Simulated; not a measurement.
Program: an electronic-structure code. Geometries: PBE0-D4/def2-TZVP. ΔE: electronic, gas phase. CCSD(T)/CBS adds triple-zeta CCSD(T) − MP2 to the extrapolated MP2 energy (def2 sets, frozen cores). This one scheme is used for every species. DFT in def2-TZVPP. HSE06 is defined as in plane-wave codes. One conformer a species, not always the lowest.

Reaction (ligand exchange at the Al–C bond): `[SiH3][CH2][AlH][Cl]` + `N=C=O` → `O=C=[N][AlH][Cl]` + `C[SiH3]`

```json
{"level": "r2SCAN0", "ΔE (eV)": "-1.39"}
{"level": "HSE06", "ΔE (eV)": "-1.32"}
{"level": "CCSD/def2-SVP", "ΔE (eV)": "-1.50"}
{"level": "MP2/def2-TZVPP", "ΔE (eV)": "-1.40"}
```

Question: What does CCSD(T)/CBS give? (Best estimate.)

Answer: The calculation gave: -1.36 eV. The listed levels differ from it by -0.03, 0.04, -0.14, -0.04 eV.

Largest T1 diagnostic among the species: 0.018.

At CCSD(T), def2-SVP lies −0.11 eV from the extrapolated value and def2-TZVPP −0.02 eV. From BLYP to BHLYP (50 % exact exchange), in def2-TZVPP and without D4, ΔE moves by −0.12 eV.

CCSD(T)/CBS has its own doubt, a few kJ/mol and more with outer-core shells, so smaller differences from it don't rank the levels.

Wall times of runs on species here (4 to 10 atoms): PBE0-D4/def2-TZVPP single point (4 runs), 0.7 to 8.5 s each; PBE0-D4/def2-TZVP vibrational analysis (4 runs), 16 s to 5.2 min each. They ran on 2 to 4 threads of Arm Neoverse V2 or Intel Xeon Platinum 8259CL (where recorded). Some hosts were shared, so the times are rough. The program was a development build.
